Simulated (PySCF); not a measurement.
Isomers of C6H16OSSi.

All values: PBE0/pcSseg-1 (PySCF) at GFN2-xTB geometries, gas phase, one conformer each.

**Question.** Rank by HOMO–LUMO gap, highest first.
A. `[CH3:1][CH2:2][SiH2:3][C@@H:4]([CH3:5])[CH2:6][S@:7]([CH3:8])=[O:9]` with C1–C2–Si3–C4 173°, C2–Si3–C4–C5 -71°, Si3–C4–C6–S7 55°, C4–C6–S7–C8 162°
B. `[CH3:1][S:2][CH2:3][C@@H:4]([SiH3:5])[C@H:6]([CH3:7])[CH2:8][OH:9]` with C1–S2–C3–C4 68°, S2–C3–C4–Si5 45°, C3–C4–C6–C7 -78°, C4–C6–C8–O9 -63°, C6–C8–O9–H -179°
C. `[CH3:1][O:2][Si@@H:3]([SH:4])[CH2:5][C:6]([CH3:7])([CH3:8])[CH3:9]` with C1–O2–Si3–S4 44°, O2–Si3–S4–H 166°, O2–Si3–C5–C6 151°
D. `[CH3:1][CH2:2][C:3]([CH3:4])([CH3:5])[O:6][SiH2:7][S:8][CH3:9]` with C1–C2–C3–C4 -60°, C2–C3–O6–Si7 158°, C3–O6–Si7–S8 170°, O6–Si7–S8–C9 177°
E. `[CH3:1][CH2:2][C@@H:3]([CH3:4])[Si@@H:5]([O:6][CH3:7])[S:8][CH3:9]` with C1–C2–C3–C4 64°, C2–C3–Si5–O6 -178°, C3–Si5–O6–C7 -61°, C3–Si5–S8–C9 -167°

**Answer.** C (7.54 eV), B (7.40 eV), E (7.26 eV), A (7.13 eV), D (6.80 eV).

**Question.** Rank by the highest Hirshfeld charge on any atom, highest value first.
A. `[CH3:1][S:2][CH2:3][C@@H:4]([SiH3:5])[C@H:6]([CH3:7])[CH2:8][OH:9]` with C1–S2–C3–C4 68°, S2–C3–C4–Si5 45°, C3–C4–C6–C7 -78°, C4–C6–C8–O9 -63°, C6–C8–O9–H -179°
B. `[CH3:1][O:2][Si@@H:3]([SH:4])[CH2:5][C:6]([CH3:7])([CH3:8])[CH3:9]` with C1–O2–Si3–S4 44°, O2–Si3–S4–H 166°, O2–Si3–C5–C6 151°
C. `[CH3:1][CH2:2][S@@:3](=[O:4])[CH2:5][SiH2:6][CH:7]([CH3:8])[CH3:9]` with C1–C2–S3–O4 172°, C2–S3–C5–Si6 -92°, S3–C5–Si6–C7 170°, C5–Si6–C7–C8 -178°
D. `[CH3:1][CH2:2][Si@H:3]([O:4][CH:5]([CH3:6])[CH3:7])[S:8][CH3:9]` with C1–C2–Si3–O4 166°, C2–Si3–O4–C5 61°, Si3–O4–C5–C6 84°, C2–Si3–S8–C9 166°
E. `[CH3:1][C@@H:2]([CH2:3][CH2:4][CH2:5][SiH3:6])[S@:7]([CH3:8])=[O:9]` with C1–C2–C3–C4 -174°, C2–C3–C4–C5 180°, C3–C4–C5–Si6 -178°, C1–C2–S7–C8 71°

**Answer.** B (+0.392 e), D (+0.381 e), E (+0.347 e), C (+0.334 e), A (+0.271 e).

**Question.** Rank by LUMO energy, highest first.
A. `[CH3:1][CH2:2][SiH2:3][C@@H:4]([CH3:5])[CH2:6][S@:7]([CH3:8])=[O:9]` with C1–C2–Si3–C4 173°, C2–Si3–C4–C5 -71°, Si3–C4–C6–S7 55°, C4–C6–S7–C8 162°
B. `[CH3:1][S:2][CH2:3][C@@H:4]([SiH3:5])[C@H:6]([CH3:7])[CH2:8][OH:9]` with C1–S2–C3–C4 68°, S2–C3–C4–Si5 45°, C3–C4–C6–C7 -78°, C4–C6–C8–O9 -63°, C6–C8–O9–H -179°
C. `[CH3:1][CH:2]([CH3:3])[C@H:4]([CH2:5][CH2:6][SH:7])[SiH2:8][OH:9]` with C1–C2–C4–C5 62°, C2–C4–C5–C6 165°, C4–C5–C6–S7 -61°, C5–C6–S7–H -58°, C2–C4–Si8–O9 94°
D. `[CH3:1][C@@H:2]([CH2:3][CH2:4][CH2:5][SiH3:6])[S@:7]([CH3:8])=[O:9]` with C1–C2–C3–C4 -174°, C2–C3–C4–C5 180°, C3–C4–C5–Si6 -178°, C1–C2–S7–C8 71°
E. `[CH3:1][CH2:2][C:3]([CH3:4])([CH3:5])[O:6][SiH2:7][S:8][CH3:9]` with C1–C2–C3–C4 -60°, C2–C3–O6–Si7 158°, C3–O6–Si7–S8 170°, O6–Si7–S8–C9 177°

**Answer.** B (1.06 eV), D (0.72 eV), A (0.56 eV), C (0.38 eV), E (0.19 eV).

All values together:

```tsv
SMILES	μ (D)	HOMO (eV)	LUMO (eV)	lowest IAO charge (e)	highest IAO charge (e)	lowest Hirshfeld charge (e)	highest Hirshfeld charge (e)
CO[Si@@H](S)CC(C)(C)C	1.34	-7.09	0.45	-0.633 (O)	+1.061 (Si)	-0.223 (O)	+0.392 (Si)
CC[S@@](=O)C[SiH2]C(C)C	3.84	-6.68	0.64	-0.900 (O)	+1.079 (S)	-0.336 (O)	+0.334 (S)
CC[SiH2][C@@H](C)C[S@@](C)=O	3.02	-6.48	0.75	-0.911 (O)	+1.075 (S)	-0.367 (O)	+0.340 (Si/S)
CC[SiH2][C@@H](C)C[S@](C)=O	3.87	-6.56	0.56	-0.913 (O)	+1.086 (S)	-0.361 (O)	+0.345 (S)
CCC(C)(C)O[SiH2]SC	2.30	-6.62	0.19	-0.644 (O)	+0.940 (Si)	-0.199 (O)	+0.355 (Si)
CC[S@@](=O)CC[C@@H](C)[SiH3]	3.50	-6.55	0.62	-0.913 (O)	+1.070 (S)	-0.362 (O)	+0.336 (S)
CC[Si@H](OC(C)C)SC	2.62	-6.55	0.63	-0.650 (O)	+1.053 (Si)	-0.209 (O)	+0.381 (Si)
CC(C)[C@H](CCS)[SiH2]O	3.08	-6.76	0.38	-0.792 (O)	+0.980 (Si)	-0.305 (O)	+0.388 (Si)
C[C@@H](CCC[SiH3])[S@](C)=O	3.34	-6.56	0.72	-0.905 (O)	+1.064 (S)	-0.354 (O)	+0.347 (S)
CC[C@@H](C)[Si@@H](OC)SC	2.40	-6.60	0.66	-0.641 (O)	+1.040 (Si)	-0.219 (O)	+0.378 (Si)
CS[Si@H](C)OC(C)(C)C	0.81	-6.61	0.49	-0.735 (C)	+1.068 (Si)	-0.218 (C)	+0.390 (Si)
CSC[C@@H]([SiH3])[C@H](C)CO	2.65	-6.34	1.06	-0.556 (O)	+0.558 (Si)	-0.222 (O)	+0.271 (Si)
```

Conformers: `[CH3:1][O:2][Si@@H:3]([SH:4])[CH2:5][C:6]([CH3:7])([CH3:8])[CH3:9]` with C1–O2–Si3–S4 44°, O2–Si3–S4–H 166°, O2–Si3–C5–C6 151°; `[CH3:1][CH2:2][S@@:3](=[O:4])[CH2:5][SiH2:6][CH:7]([CH3:8])[CH3:9]` with C1–C2–S3–O4 172°, C2–S3–C5–Si6 -92°, S3–C5–Si6–C7 170°, C5–Si6–C7–C8 -178°; `[CH3:1][CH2:2][SiH2:3][C@@H:4]([CH3:5])[CH2:6][S@@:7]([CH3:8])=[O:9]` with C1–C2–Si3–C4 57°, C2–Si3–C4–C5 55°, Si3–C4–C6–S7 171°, C4–C6–S7–C8 -166°; `[CH3:1][CH2:2][SiH2:3][C@@H:4]([CH3:5])[CH2:6][S@:7]([CH3:8])=[O:9]` with C1–C2–Si3–C4 173°, C2–Si3–C4–C5 -71°, Si3–C4–C6–S7 55°, C4–C6–S7–C8 162°; `[CH3:1][CH2:2][C:3]([CH3:4])([CH3:5])[O:6][SiH2:7][S:8][CH3:9]` with C1–C2–C3–C4 -60°, C2–C3–O6–Si7 158°, C3–O6–Si7–S8 170°, O6–Si7–S8–C9 177°; `[CH3:1][CH2:2][S@@:3](=[O:4])[CH2:5][CH2:6][C@@H:7]([CH3:8])[SiH3:9]` with C1–C2–S3–O4 63°, C2–S3–C5–C6 -175°, S3–C5–C6–C7 180°, C5–C6–C7–C8 174°; `[CH3:1][CH2:2][Si@H:3]([O:4][CH:5]([CH3:6])[CH3:7])[S:8][CH3:9]` with C1–C2–Si3–O4 166°, C2–Si3–O4–C5 61°, Si3–O4–C5–C6 84°, C2–Si3–S8–C9 166°; `[CH3:1][CH:2]([CH3:3])[C@H:4]([CH2:5][CH2:6][SH:7])[SiH2:8][OH:9]` with C1–C2–C4–C5 62°, C2–C4–C5–C6 165°, C4–C5–C6–S7 -61°, C5–C6–S7–H -58°, C2–C4–Si8–O9 94°; `[CH3:1][C@@H:2]([CH2:3][CH2:4][CH2:5][SiH3:6])[S@:7]([CH3:8])=[O:9]` with C1–C2–C3–C4 -174°, C2–C3–C4–C5 180°, C3–C4–C5–Si6 -178°, C1–C2–S7–C8 71°; `[CH3:1][CH2:2][C@@H:3]([CH3:4])[Si@@H:5]([O:6][CH3:7])[S:8][CH3:9]` with C1–C2–C3–C4 64°, C2–C3–Si5–O6 -178°, C3–Si5–O6–C7 -61°, C3–Si5–S8–C9 -167°; `[CH3:1][S:2][Si@H:3]([CH3:4])[O:5][C:6]([CH3:7])([CH3:8])[CH3:9]` with C1–S2–Si3–C4 -57°, S2–Si3–O5–C6 -46°; `[CH3:1][S:2][CH2:3][C@@H:4]([SiH3:5])[C@H:6]([CH3:7])[CH2:8][OH:9]` with C1–S2–C3–C4 68°, S2–C3–C4–Si5 45°, C3–C4–C6–C7 -78°, C4–C6–C8–O9 -63°, C6–C8–O9–H -179°.

Cost: 12 timed runs behind this (PBE0/pcSseg-1 NMR shielding; inputs of 25 atoms) took 45 to 75 s of wall time each (median 64 s), on one thread of various Arm Neoverse and Intel Xeon processors. The hosts were shared with other jobs.
